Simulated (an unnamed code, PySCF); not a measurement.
Torsion H4–C1–Te2–Br3 in CH3BrTe (SMILES C[Te]Br); at each angle all else is relaxed with GFN2-xTB, and the levels are single points there.
Geometry at 60° (charge 0, multiplicity 1):
| atom | x (Å) | y (Å) | z (Å) |
|---|---|---|---|
| C | -0.6932 | -0.0463 | 0.0132 |
| Te | 0.9783 | 1.3137 | -0.0603 |
| Br | 2.6125 | -0.4121 | 0.6378 |
| H | -0.8143 | -0.4487 | 1.0115 |
| H | -1.5699 | 0.5281 | -0.2542 |
| H | -0.5602 | -0.8550 | -0.6950 |

On the grid 0° to 120°, 0° is the highest and 60° the lowest point at MP2/CBS(def2-TZVPP, def2-QZVPP) + ΔCCSD(T)/def2-TZVPP.

Correlated levels freeze the cores. Filled d and f shells under p-block atoms count as core. CBS(a, b) extrapolates the correlation energy as X⁻³ and adds the Hartree–Fock energy of set b.

Run with the unnamed code with Gaussian orbitals; PySCF for the dispersion terms. Each number belongs to the level named beside it. In def2 rows elements past Kr take small-core potentials, without spin–orbit coupling.

PBE/def2-TZVPP gives 0.98 kcal/mol for the energy at 0° less that at 60°.

How do the other levels lie against it? Give each less PBE: PBE-D3(BJ)/def2-TZVPP, r2SCAN/def2-TZVPP, PBE0/def2-TZVPP, wB97M-V/def2-TZVPP, MP2/CBS(def2-TZVPP, def2-QZVPP), MP2/CBS(def2-TZVPP, def2-QZVPP) + ΔCCSD(T)/def2-TZVPP.

PBE-D3(BJ)/def2-TZVPP 0.02; r2SCAN/def2-TZVPP 0.19; PBE0/def2-TZVPP 0.10; wB97M-V/def2-TZVPP 0.15; MP2/CBS(def2-TZVPP, def2-QZVPP) 0.23; MP2/CBS(def2-TZVPP, def2-QZVPP) + ΔCCSD(T)/def2-TZVPP 0.10 kcal/mol. 6 of 6 lie above PBE; the widest gap is to MP2/CBS(def2-TZVPP, def2-QZVPP).
